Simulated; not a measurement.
Reactions of CH₄AlCl, SMILES `[CH3][AlH][Cl]`.

Program: an electronic-structure code. Geometries: PBE0-D4/def2-TZVP. ΔE: electronic, gas phase. CCSD(T)/CBS is the MP2 limit (def2-TZVPP, def2-QZVPP) plus CCSD(T) − MP2 in def2-TZVPP, frozen cores. This one scheme is used for every species. Functionals use def2-TZVPP. B3LYP here is the variant with VWN-RPA as its local correlation; programs differ in this. def2 core potentials past Kr. For Br, In outer-core shells are correlated without core-valence functions, which leaves a few kJ/mol of doubt a bond. Scalar relativity is left out up to krypton. One conformer a species, not always the lowest.

```csv
reaction,CCSD/CBS(def2) (kcal/mol),B3LYP-D4 (kcal/mol),B2PLYP (kcal/mol)
`[CH3][AlH][Cl]` → `[AlH2][CH2]Cl`,60.9,59.7,60.9
`[CH3][AlH][Cl]` + `[F][In-]1([Cl])[O]C=CC=[O+]1` → `[CH3][Al-]1([Cl])[O]C=CC=[O+]1` + `[F][InH][Cl]`,-33.1,-36.7,-34.8
`[CH3][AlH][Cl]` + CH₃NH₂ → `C[NH][AlH][Cl]` + CH₄,-24.1,-24.9,-24.7
`[CH3][AlH][Cl]` + `C[SiH2]N` → `[CH3][AlH][NH][SiH2]C` + HCl,15.3,14.8,15.5
`[CH3][AlH][Cl]` + HBr → `[CH3][AlH][Br]` + HCl,-0.3,0.5,0.4
`[CH3][AlH][Cl]` + `BO` → `B[O][AlH][CH3]` + HCl,7.0,6.2,6.6
`[CH3][AlH][Cl]` + `CO[SiH](O)F` → `[CH3][Al]([Cl])[SiH](O)F` + CH₃OH,33.9,32.3,34.0
`[CH3][AlH][Cl]` + HCl → `[Cl][AlH][Cl]` + CH₄,-39.9,-39.7,-40.1
`[CH3][AlH][Cl]` + `COC[SiH2]P` → `CO[CH2][AlH][CH3]` + `P[SiH2]Cl`,21.6,20.5,21.4
`[CH3][AlH][Cl]` + `[SiH3]S` → `[CH3][AlH][SiH2]S` + HCl,41.0,40.3,41.9
```

(1) Give the CCSD(T)/CBS values in the same order. (An estimate is asked.)

Largest T1 diagnostic: 0.018, for `[F][In-]1([Cl])[O]C=CC=[O+]1`.

Answers

(1) The program gave: 60.6, -32.5, -24.2, 14.8, -0.3, 7.2, 33.1, -39.6, 21.2, 40.4 kcal/mol.

Wall-clock times of runs on species here (2 to 15 atoms): PBE0-D4/def2-TZVPP single point (24 runs), 0.2 to 6.5 s each on 2 to 4 threads, plus one NVIDIA H100 GPU for 2 of the runs; PBE0-D4/def2-TZVP vibrational analysis (21 runs), 1.5 s to 4.2 min each on 2 to 4 threads, plus one NVIDIA H100 GPU for 2 of the runs. They ran on various AMD EPYC, Arm Neoverse and Intel Xeon processors (where recorded). Some hosts and some GPUs were shared, so the times are rough. The program was a development build.
